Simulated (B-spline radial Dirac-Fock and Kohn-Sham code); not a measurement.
**Compton profile of Md²⁸⁺**

System: the Md²⁸⁺ ion, [Xe] 4f14 5d5.

Input file task.json (cfg lists n, l and occupation; rrms is the nuclear radius in fm):

```json
{"items": [{
  "Z": 101,
  "q": 28,
  "cfg": [[1, 0, 2], [2, 0, 2], [2, 1, 6], [3, 0, 2], [3, 1, 6], [3, 2, 10], [4, 0, 2], [4, 1, 6], [4, 2, 10], [4, 3, 14], [5, 0, 2], [5, 1, 6], [5, 2, 5]],
  "A": 258,
  "rrms": 5.8921,
  "do": ["scatter"],
  "s": [0.0, 0.05, 0.1, 0.15, 0.2, 0.25, 0.3, 0.35, 0.4, 0.45, 0.5, 0.6, 0.7, 0.8, 0.9, 1.0, 1.1, 1.2, 1.4, 1.6, 1.8, 2.0, 2.5, 3.0, 3.5, 4.0, 5.0, 6.0],
  "pz": [0, 0.1, 0.2, 0.3, 0.4, 0.5, 0.6, 0.8, 1.0, 1.2, 1.4, 1.6, 1.8, 2.0, 2.5, 3.0, 4.0, 5.0, 7.0, 10.0, 15.0, 20.0, 30.0, 40.0, 60.0, 100.0],
  "hv_scatter": [1000, 2000, 5000, 50000, 100000, 200000, 500000, 1000000]
}]}
```

Run with: `python xray_run.py task.json out`

These are calculated numbers from a B-spline atomic structure program; the model is the impulse approximation on Dirac-Fock densities. pz is in atomic units of momentum; subshell profiles are per electron, for a selection of subshells; open shells are spread over both j values by their weights.

```csv
pz,J total,J 3p3/2,J 4f7/2,J 5p1/2,J 5d5/2
0,3.909,0.0337,0.0396,0.116,0.102
0.4,3.896,0.0337,0.0396,0.116,0.102
0.5,3.889,0.0337,0.0396,0.116,0.102
0.6,3.880,0.0337,0.0396,0.116,0.102
0.8,3.857,0.0337,0.0396,0.116,0.102
1,3.828,0.0337,0.0396,0.115,0.102
1.2,3.790,0.0337,0.0396,0.114,0.102
1.4,3.745,0.0337,0.0396,0.113,0.102
1.6,3.693,0.0336,0.0396,0.111,0.101
1.8,3.632,0.0336,0.0396,0.108,0.101
2,3.564,0.0336,0.0396,0.104,0.0995
2.5,3.364,0.0336,0.0396,0.0914,0.0945
3,3.134,0.0335,0.0396,0.0756,0.0855
4,2.665,0.0332,0.0395,0.0430,0.0584
5,2.281,0.0326,0.0390,0.0212,0.0311
7,1.780,0.0302,0.0359,0.0113,0.00839
10,1.197,0.0240,0.0261,0.00767,0.00666
15,0.6139,0.0116,0.0103,0.00134,0.00140
20,0.3576,0.00420,0.00331,0.00114,0.000582
30,0.1479,0.00149,0.000329,0.000230,0.000382
40,0.07291,0.00135,4.01e-05,7.18e-05,0.000126
60,0.02452,0.000499,1.20e-06,5.41e-05,1.16e-05
100,0.006142,4.58e-05,< 1e-6,1.08e-05,< 1e-6
```

J(0) = 3.909. The 5p3/2 subshell gives the largest part, 13 %.

Mean momentum ⟨p⟩ by subshell (a.u.): 1s1/2 135, 2s1/2 47.9, 2p1/2 61.5, 2p3/2 46.2, 3s1/2 23.2, 3p1/2 27.6, 3p3/2 23.0, 3d3/2 27.6, 3d5/2 26.4, 4s1/2 12.6, 4p1/2 14.2, 4p3/2 12.4, 4d3/2 14.0, 4d5/2 13.5, 4f5/2 15.0, 4f7/2 14.7, 5s1/2 7.01, 5p1/2 7.63, 5p3/2 6.90, 5d3/2 7.43, 5d5/2 7.24.
